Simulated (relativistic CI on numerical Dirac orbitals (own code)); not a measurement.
**Level scheme of Lr¹⁸⁺**

Calculated at this level of theory: Dirac-Coulomb-Breit CI, orbitals from a KLI potential per configuration, model QED (radiative potential, 1s self-energy scaled to tabulated hydrogen-like ionisation energies), unscaled Slater integrals (own radial code, finite nucleus).

CI space (outside the closed core [Xe] 4f14 5d10): 5f5 6s2, 5f4 6s2 6p, 5f7, 5f6 6s, 5f5 6s 6p, 5f4 6s2 5g, 5f3 6s2 6p 7s, 5f3 6s2 7s2, 5f2 6s2 6p 7s2, 5f3 6s 6p 7s2, 5f2 6s2 5g 7s2. Double excitations out of closed p, d and f shells are left out; levels of such configurations are missing from the list, as are those of other unlisted configurations, and high levels can miss mixing partners.

The lowest level is 5f5 6s2 6H°_5/2, with 37 % of that term; Hund's rules for 5f5 6s2 give 6H° with J = 5/2, in agreement.

| No. | Configuration | Term | J | E (cm⁻¹) | % | Next component (%) | Landé g |
| --- | --- | --- | --- | --- | --- | --- | --- |
| 1 | 5f5 6s2 | 6H° | 5/2 | 0.0 | 37 | 34 4G° | 0.590 |
| 2 | 5f5 6s2 | 6H° | 7/2 | 17162.1 | 60 | 26 4G° | 0.917 |
| 3 | 5f5 6s2 | 6H° | 5/2 | 22913.2 | 27 | 23 6F° | 0.977 |
| 4 | 5f5 6s2 | 6F° | 3/2 | 24254.7 | 47 | 29 4F° | 0.887 |
| 5 | 5f5 6s2 | 6F° | 1/2 | 27273.5 | 62 | 25 4D° | -0.361 |
| 6 | 5f4(5I) 6p | 6K° | 9/2 | 28129.0 | 27 | 26 5f5 6s2 6H° | 0.828 |
| 7 | 5f5 6s2 | 6H° | 9/2 | 29172.7 | 38 | 18 5f4 6s2 6p 6K° | 0.914 |
| 8 | 5f5 6s2 | 6F° | 7/2 | 35345.6 | 43 | 19 4F° | 1.216 |
| 9 | 5f5 6s2 | 6H° | 11/2 | 35460.7 | 45 | 20 4I° | 1.087 |
| 10 | 5f5 6s2 | 4M° | 15/2 | 37209.5 | 22 | 21 2L° | 1.019 |
| 11 | 5f5 6s2 | 6H° | 13/2 | 39932.0 | 30 | 27 4I° | 1.097 |
| 12 | 5f5 6s2 | 6F° | 9/2 | 43046.6 | 36 | 14 4G° | 1.242 |
| 13 | 5f5 6s2 | 6F° | 5/2 | 45180.9 | 34 | 11 4P° | 1.247 |
| 14 | 5f4(5I) 6p | 4H° | 7/2 | 45302.4 | 44 | 26 6I° | 0.689 |
| 15 | 5f5 6s2 | 6H° | 11/2 | 48460.1 | 20 | 17 5f4 6s2 6p 6K° | 1.065 |
| 16 | 5f5 6s2 | 6H° | 5/2 | 50675.4 | 17 | 15 4G° | 1.016 |
| 17 | 5f4(5I) 6p | 6K° | 11/2 | 52194.7 | 24 | 23 5f5 6s2 6F° | 1.113 |
| 18 | 5f5 6s2 | 4I° | 9/2 | 52269.6 | 36 | 18 2H° | 0.966 |
| 19 | 5f5 6s2 | 4F° | 3/2 | 52646.6 | 46 | 30 6F° | 0.826 |
| 20 | 5f5 6s2 | 6H° | 15/2 | 53400.8 | 33 | 30 4M° | 1.099 |
| 21 | 5f5 6s2 | 6P° | 3/2 | 54185.0 | 27 | 23 4P° | 1.693 |
| 22 | 5f4(3F) 6p | 4G° | 5/2 | 54266.3 | 16 | 15 4F° | 0.919 |
| 23 | 5f5 6s2 | 4K° | 11/2 | 55976.1 | 33 | 16 6H° | 0.978 |
| 24 | 5f5 6s2 | 4L° | 13/2 | 56255.3 | 39 | 36 6H° | 1.018 |
| 25 | 5f4(5I) 6p | 4H° | 9/2 | 58132.9 | 27 | 21 6I° | 0.944 |
| 26 | 5f5 6s2 | 2P° | 1/2 | 58877.7 | 59 | 24 6F° | 0.353 |
| 27 | 5f5 6s2 | 4G° | 7/2 | 60043.1 | 32 | 23 6F° | 1.016 |
| 28 | 5f5 6s2 | 4M° | 17/2 | 61629.9 | 58 | 16 4L° | 1.013 |
| 29 | 5f4(3F) 6p | 4F° | 3/2 | 62196.3 | 26 | 22 6G° | 0.694 |
| 30 | 5f4(5I) 6p | 6K° | 13/2 | 63907.5 | 27 | 19 4K° | 0.986 |

Energies count from the lowest computed level; ° marks odd parity. Percentages are summed over parent terms; the parents shown are those of the largest component, closed shells are left out there.

The mean weight of the leading LS term, summed over parents, in these 30 levels is 36 %, and that of the leading jj configuration (from the same eigenvectors) 62 %, so jj coupling describes them better and the LS labels are nominal.

At this charge transitions that keep the count of f electrons are usually good to a few per cent. Terms inside the open d or f shell come out 10 to 20 % too wide with unscaled integrals. Levels that differ in their count of f electrons can be misplaced by several ten thousand cm⁻¹, since the correlation energy of f electrons is missing or only estimated; rates across such gaps can be off by orders of magnitude.

LS names give the leading component of a level, which can be under half, so a name can repeat, a term be missing and a line seem to break the LS rules.

Cost: the run behind this took 6.4 s on one thread of Intel Xeon 6975P-C (Granite Rapids). The host was shared with other jobs.
